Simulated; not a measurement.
Born–Oppenheimer molecular dynamics of ClH3O3Si (8 atoms, charge 0, multiplicity 1). It starts from a relaxed structure.

Computed with an electronic-structure code, RKS PBE-D4/STO-3G.

| Property | Result |
| --- | --- |
| ensemble | NVT, Langevin thermostat |
| time step | 0.5 fs |
| steps asked | 500 |
| set temperature | 700 K |
| friction | 0.01 /fs |
| seed | 788475 |

First frame:

```xyz
8
Properties=species:S:1:pos:R:3
Si -0.044 -0.052 -0.116
Cl -0.105 -0.092 2.050
O 1.545 0.038 -0.721
H 1.967 -0.864 -0.450
O -0.706 1.378 -0.761
H -1.708 1.320 -0.520
O -0.883 -1.474 -0.587
H -1.158 -1.904 0.311
```

(1) What does the run give?

(2) What happens to the structure?

(3) How do temperature and energy run in time?

Results:

(1) All steps were run.

| Property | Result |
| --- | --- |
| steps done | 500 |
| time covered | 250 fs |
| mean temperature over the second half | 512 K |
| spread of the potential energy over the second half | 9.8 meV per atom |
| mean potential energy of the second half above the start | 49.4 meV per atom |

The mean temperature of the second half is 27 % below the set value. A run of 0.25 ps of so small a system gives no equilibrium averages. Limits of this set-up: minimal basis.

(2) The same pairs are bonded in the first frame and the last. Pairs count as bonded within 1.25 times the sum of covalent radii (0.12 Å more for H–H). Another seed would give other details.

(3) 
```csv
time (fs),T (K),potential energy less start (eV)
0,612,0.000
20.5,271,0.224
41,357,0.353
61.5,584,0.317
82,585,0.487
102.5,557,0.409
123,532,0.377
143.5,347,0.354
164,285,0.388
184.5,474,0.411
205,671,0.423
225.5,573,0.446
246,609,0.404
```

The run took 12 min on 1 thread of Arm Neoverse V2, on a shared host, peak memory 0.09 GiB.
